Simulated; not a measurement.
Reaction (formal exchange of groups at a B–C bond): `C=C(F)BO` + `FCOC(F)(F)F` → `OBOCF` + `C=C(F)C(F)(F)F`

Program: an electronic-structure code. Geometries: PBE0-D4/def2-TZVP. ΔE: electronic, gas phase. CCSD(T)/CBS is the MP2 limit (def2-TZVPP, def2-QZVPP) plus CCSD(T) − MP2 in def2-TZVPP, frozen cores. Functionals use def2-TZVPP. B3LYP here is the variant with VWN-RPA as its local correlation; programs differ in this. HSE06 is defined as in plane-wave codes. Each species was taken in one conformer, which may not be the lowest.

| level | ΔE (kcal/mol) |
| --- | --- |
| BLYP | -24.5 |
| r2SCAN | -23.5 |
| B3LYP | -24.5 |
| r2SCANh | -23.5 |
| HSE06 | -23.4 |
| LC-ωPBE | -24.1 |
| MP2/def2-QZVPP | -25.3 |
| SCS-MP2/def2-QZVPP | -25.2 |

Q: What does CCSD(T)/CBS give? (An estimate is asked.)

A: The calculation gave: -24.5 kcal/mol. The listed levels differ from it by 0.0, 1.0, 0.0, 1.0, 1.1, 0.4, -0.8, -0.7 kcal/mol.

Largest T1 diagnostic among the species: 0.014.

Leaving LDA and LC-ωPBE aside and taking each functional with its dispersion term where it has one, the values, not all of them listed here, spread over 1.7 kcal/mol, from B2PLYP to revPBE-D4.

CCSD(T)/CBS has its own doubt, a few kJ/mol and more with outer-core shells, so smaller differences from it don't rank the levels.

Wall times of runs on species here (9 atoms): revPBE-D4/def2-TZVPP single point (4 runs), 1.7 to 2.2 s each; CCSD(T)/def2-TZVPP single point (4 runs), 1.9 to 5 min each. They ran on 2 to 4 threads of Arm Neoverse V1 or Arm Neoverse V2 (where recorded). Some hosts were shared with other jobs. The program was a development build.
